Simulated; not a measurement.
Reactions of CH9AlBNSi, SMILES `C[SiH2][B](N)[AlH2]`.

Calculated with an electronic-structure code (gas phase, PBE0-D4/def2-TZVP geometries, no zero-point term in ΔE). CBS: MP2 limit from def2 TZ/QZ plus the TZ coupled-cluster correction, frozen cores. This one scheme is used for every species, atoms too. Functionals use def2-TZVPP. B3LYP here is the variant with VWN-RPA as its local correlation; programs differ in this. No spin–orbit coupling; open shells (•) take unrestricted orbitals. Spin–orbit coupling would lower the free atoms: a little for Al, B, C, Si. Each species was taken in one conformer, which may not be the lowest. Close contacts that the SMILES don't draw, and that count in the energies: H···Al 1.95 Å in `BN([SiH3])[CH2][AlH2]`; H···Al 1.86 Å in `N[SiH2]B[CH2][AlH2]`.

```
                                                 reaction  CCSD(T)/CBS(def2) (kcal/mol)
          `C[SiH2][B](N)[AlH2]` → `BN([SiH3])[CH2][AlH2]`                          -6.4
            `C[SiH2][B](N)[AlH2]` → `N[SiH2]B[CH2][AlH2]`                             ?
  `C[SiH2][B](N)[AlH2]` + H–F → `C[SiH2]B(N)F` + `[AlH3]`                         -36.3
`C[SiH2][B](N)[AlH2]` + NH₃ → `N[B](N)[AlH2]` + `C[SiH3]`                         -24.4
  `C[SiH2][B](N)[AlH2]` → Al• + B• + C• + 9 H• + N• + Si•                        1104.4
```

Question: Fill in the missing values. (Estimate.)

Answer: The calculation gave: `C[SiH2][B](N)[AlH2]` → `N[SiH2]B[CH2][AlH2]`: -1.0 kcal/mol.

Largest T1 diagnostic: 0.018, for Al•.

Wall times of runs on species here (2 to 14 atoms): PBE0-D4/def2-TZVPP single point (9 runs), 0.15 to 5.5 s each; PBE0-D4/def2-TZVP vibrational analysis (6 runs), 1.2 s to 2 min each; PBE0-D4/def2-TZVP relaxation (9 runs), 0.76 s to 1.8 min each; CCSD(T)/def2-TZVPP single point (9 runs), 0.25 s to 17 min each. They ran on 2 to 4 threads of various AMD EPYC, Arm Neoverse and Intel Xeon processors (where recorded). Some hosts were shared, so the times are rough. The program was a development build.
